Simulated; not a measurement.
Isoelectronic series with 30 electrons, each ion in its NIST ground configuration. All-electron calculation, scalar-relativistic Kohn-Sham, PBEsol, spin-polarised, spherical densities, finite nucleus; Fermi nuclear charge, rms radius of each element as measured or else 0.836 A^(1/3) + 0.57 fm. Program: a radial shooting solver on a logarithmic mesh with Libxc functionals. Total energies (hartree) and orbital eigenvalues (eV) (* marks an orbital that is empty in some or all of the ions):

ion    configuration  E (hartree)        5s*        4p*         4s         3d         3p         3s
Lr73+  [Ar] 3d10 4s2  -32356.3106  -3750.678  -5630.972  -6279.270  -9725.970  -10900.96  -12620.66
Rf74+  [Ar] 3d10 4s2  -33133.5663  -3858.912  -5782.427  -6461.773  -9976.240  -11186.18  -12989.47
Db75+  [Ar] 3d10 4s2  -33924.8239  -3969.249  -5936.151  -6648.079  -10229.78  -11475.68  -13366.75
Sg76+  [Ar] 3d10 4s2  -34730.4220  -4081.736  -6092.159  -6838.283  -10486.61  -11769.48  -13752.78
Bh77+  [Ar] 3d10 4s2  -35550.7164  -4196.419  -6250.467  -7032.485  -10746.71  -12067.62  -14147.83
Hs78+  [Ar] 3d10 4s2  -36386.3501  -4313.370  -6411.088  -7230.841  -11010.11  -12370.12  -14552.33
Mt79+  [Ar] 3d10 4s2  -37236.1846  -4432.505  -6574.049  -7433.170  -11276.82  -12677.05  -14965.75
Ds80+  [Ar] 3d10 4s2  -38102.1901  -4554.015  -6739.355  -7639.880  -11546.83  -12988.41  -15389.26

Cost: 8 timed runs behind this took 0.23 s of wall time each, on one thread (processor not recorded).
